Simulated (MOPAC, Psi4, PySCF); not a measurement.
Intermolecular potential of CH2O ··· CH2O2 (SMILES C=O and O=CO). Monomers: optimised at B3LYP-D3(BJ) (def2-TZVP), held rigid. Orientation: lowest of the rigid-body minima from ten starts at GFN2-xTB. Only R, the distance of the centres of mass, is varied, so the lowest point isn't the relaxed dimer.

- RHF/6-31G* = restricted Hartree-Fock/6-31G*, spherical d, no counterpoise correction (PySCF)
- PM3, restricted, heats of formation (MOPAC)
- RKS-B3LYP/6-31G* = restricted B3LYP/6-31G*, spherical d, no counterpoise correction run with PySCF 2.14.0
- SAPT0/jun-cc-pVDZ, frozen core (Psi4)

Interaction energies in kJ/mol; the last columns give the difference from SAPT0:

```json
[
 {"R / Å": "2.47", "RHF/6-31G*": "83.15", "PM3": "114.75", "RKS-B3LYP/6-31G*": "60.19", "SAPT0/jun-cc-pVDZ": "40.89", "RHF/6-31G* − SAPT0/jun-cc-pVDZ": "42.26", "PM3 − SAPT0/jun-cc-pVDZ": "73.86", "RKS-B3LYP/6-31G* − SAPT0/jun-cc-pVDZ": "19.30"},
 {"R / Å": "2.68", "RHF/6-31G*": "2.99", "PM3": "45.74", "RKS-B3LYP/6-31G*": "-11.70", "SAPT0/jun-cc-pVDZ": "-19.01", "RHF/6-31G* − SAPT0/jun-cc-pVDZ": "22.00", "PM3 − SAPT0/jun-cc-pVDZ": "64.75", "RKS-B3LYP/6-31G* − SAPT0/jun-cc-pVDZ": "7.31"},
 {"R / Å": "2.84", "RHF/6-31G*": "-24.00", "PM3": "5.04", "RKS-B3LYP/6-31G*": "-34.48", "SAPT0/jun-cc-pVDZ": "-35.91", "RHF/6-31G* − SAPT0/jun-cc-pVDZ": "11.90", "PM3 − SAPT0/jun-cc-pVDZ": "40.95", "RKS-B3LYP/6-31G* − SAPT0/jun-cc-pVDZ": "1.42"},
 {"R / Å": "3.07", "RHF/6-31G*": "-37.31", "PM3": "-14.61", "RKS-B3LYP/6-31G*": "-43.79", "SAPT0/jun-cc-pVDZ": "-41.07", "RHF/6-31G* − SAPT0/jun-cc-pVDZ": "3.76", "PM3 − SAPT0/jun-cc-pVDZ": "26.47", "RKS-B3LYP/6-31G* − SAPT0/jun-cc-pVDZ": "-2.72"},
 {"R / Å": "3.26", "RHF/6-31G*": "-37.37", "PM3": "-11.00", "RKS-B3LYP/6-31G*": "-41.68", "SAPT0/jun-cc-pVDZ": "-38.29", "RHF/6-31G* − SAPT0/jun-cc-pVDZ": "0.92", "PM3 − SAPT0/jun-cc-pVDZ": "27.28", "RKS-B3LYP/6-31G* − SAPT0/jun-cc-pVDZ": "-3.39"},
 {"R / Å": "3.45", "RHF/6-31G*": "-33.66", "PM3": "-8.88", "RKS-B3LYP/6-31G*": "-36.40", "SAPT0/jun-cc-pVDZ": "-33.41", "RHF/6-31G* − SAPT0/jun-cc-pVDZ": "-0.25", "PM3 − SAPT0/jun-cc-pVDZ": "24.53", "RKS-B3LYP/6-31G* − SAPT0/jun-cc-pVDZ": "-2.99"},
 {"R / Å": "3.79", "RHF/6-31G*": "-25.13", "PM3": "-8.62", "RKS-B3LYP/6-31G*": "-25.89", "SAPT0/jun-cc-pVDZ": "-24.33", "RHF/6-31G* − SAPT0/jun-cc-pVDZ": "-0.79", "PM3 − SAPT0/jun-cc-pVDZ": "15.72", "RKS-B3LYP/6-31G* − SAPT0/jun-cc-pVDZ": "-1.56"},
 {"R / Å": "4.08", "RHF/6-31G*": "-18.67", "PM3": "-6.92", "RKS-B3LYP/6-31G*": "-18.30", "SAPT0/jun-cc-pVDZ": "-18.17", "RHF/6-31G* − SAPT0/jun-cc-pVDZ": "-0.50", "PM3 − SAPT0/jun-cc-pVDZ": "11.25", "RKS-B3LYP/6-31G* − SAPT0/jun-cc-pVDZ": "-0.13"},
 {"R / Å": "4.54", "RHF/6-31G*": "-11.21", "PM3": "-4.67", "RKS-B3LYP/6-31G*": "-9.89", "SAPT0/jun-cc-pVDZ": "-11.62", "RHF/6-31G* − SAPT0/jun-cc-pVDZ": "0.41", "PM3 − SAPT0/jun-cc-pVDZ": "6.95", "RKS-B3LYP/6-31G* − SAPT0/jun-cc-pVDZ": "1.73"},
 {"R / Å": "5.26", "RHF/6-31G*": "-5.45", "PM3": "-2.73", "RKS-B3LYP/6-31G*": "-4.23", "SAPT0/jun-cc-pVDZ": "-6.27", "RHF/6-31G* − SAPT0/jun-cc-pVDZ": "0.82", "PM3 − SAPT0/jun-cc-pVDZ": "3.53", "RKS-B3LYP/6-31G* − SAPT0/jun-cc-pVDZ": "2.04"},
 {"R / Å": "6.30", "RHF/6-31G*": "-2.61", "PM3": "-1.42", "RKS-B3LYP/6-31G*": "-1.98", "SAPT0/jun-cc-pVDZ": "-3.02", "RHF/6-31G* − SAPT0/jun-cc-pVDZ": "0.41", "PM3 − SAPT0/jun-cc-pVDZ": "1.60", "RKS-B3LYP/6-31G* − SAPT0/jun-cc-pVDZ": "1.03"},
 {"R / Å": "7.61", "RHF/6-31G*": "-1.27", "PM3": "-0.72", "RKS-B3LYP/6-31G*": "-0.97", "SAPT0/jun-cc-pVDZ": "-1.44", "RHF/6-31G* − SAPT0/jun-cc-pVDZ": "0.17", "PM3 − SAPT0/jun-cc-pVDZ": "0.73", "RKS-B3LYP/6-31G* − SAPT0/jun-cc-pVDZ": "0.47"}
]
```

RHF/6-31G* is furthest from SAPT0/jun-cc-pVDZ at 2.47 (42.26 kJ/mol, above); its mean absolute difference over the points is 7.02 kJ/mol.

PM3 is furthest from SAPT0/jun-cc-pVDZ at 2.47 (73.86 kJ/mol, above); its mean absolute difference over the points is 24.80 kJ/mol.

RKS-B3LYP/6-31G* is furthest from SAPT0/jun-cc-pVDZ at 2.47 (19.30 kJ/mol, above); its mean absolute difference over the points is 3.67 kJ/mol.
